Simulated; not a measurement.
Q: The rutherfordium ion Rf4+, configuration [Rn] 5f14. All-electron calculation, scalar-relativistic Kohn-Sham, AM05, spin-polarised, spherical densities, finite nucleus; Fermi nuclear charge, rms radius 5.95 fm (estimated from 0.836 A^(1/3) + 0.57 fm). Program: a radial shooting solver on a logarithmic mesh with Libxc functionals. Some entries of the table are withheld. Estimate them.

orbital,occ.,eigenvalue (eV),<1/r> (bohr^-1),r(max) (bohr)
1s,2,-157578.7,156.2,0.006358
2s,2,-30999.04,36.90,0.03950
2p,6,-24444.72,28.35,0.03522
3s,2,-8151.740,13.39,0.1130
3p,6,-6380.583,11.04,0.1191
3d,10,-5128.179,10.07,0.09803
4s,2,-2248.825,5.873,0.2504
4p,6,-1673.434,4.961,0.2741
4d,10,(1),4.465,0.2765
4f,14,-726.1644,4.123,0.2348
5s,2,-562.5389,2.748,0.5049
5p,6,-375.1209,2.305,0.5694
5d,10,-208.2636,1.944,0.6318
6s,2,-116.1831,1.177,1.045
6p,6,-71.6395,0.9099,1.274
5f,14,-56.3340,1.416,0.7418
6d,0,-35.9144,0.6239,1.728
7s,0,-35.7349,0.4945,(2)

A: 
(1) 4d eigenvalue (eV): -1196.345
(2) 7s r(max) (bohr): 2.384

The calculation behind this took 0.5 s of wall time on one thread (processor not recorded).
